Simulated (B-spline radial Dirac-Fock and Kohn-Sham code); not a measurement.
Form factor and incoherent scattering function of Ni¹⁰⁺

System: Ni¹⁰⁺ in the configuration [Ne] 3s2 3p6.

The computed values come from an atomic code on a B-spline grid: configuration-average Dirac-Fock orbitals. f₀ is the Fourier transform of the spherical electron density, S the Waller-Hartree incoherent function, and s = sin θ/λ. The electron scattering factor follows from the Mott-Bethe formula f_e = 0.023934 Å⁻¹·(Z − f₀)/s².

```
s (Å⁻¹)      f₀       S  f_e (Å)
      0  18.000   0.000        –
   0.05  17.914   0.096   96.555
   0.06  17.877   0.138   67.301
   0.07  17.833   0.187   49.661
   0.09  17.725   0.306   30.360
   0.11  17.592   0.453   20.587
   0.14  17.347   0.719   13.008
   0.17  17.052   1.035    9.067
   0.22  16.460   1.649    5.706
   0.27  15.768   2.342    4.016
   0.33  14.844   3.224    2.891
   0.41  13.533   4.407    2.060
   0.51  11.916   5.789    1.480
   0.63  10.195   7.228    1.074
   0.78   8.541   8.690    0.766
   0.96   7.237  10.033    0.539
   1.19   6.228  11.300    0.368
   1.47   5.333  12.489    0.251
   1.82   4.280  13.686    0.171
   2.25   3.135  14.780    0.118
   2.79   2.158  15.666    0.079
   3.45   1.551  16.310    0.053
   4.28   1.225  16.818    0.035
```

f₀ starts at the number of electrons, 18, and has fallen to half at s ≈ 0.74 Å⁻¹. The sum of ⟨r²⟩ over the electrons is 4.664 bohr². For an ion f_e diverges as s goes to zero, because of the net charge.
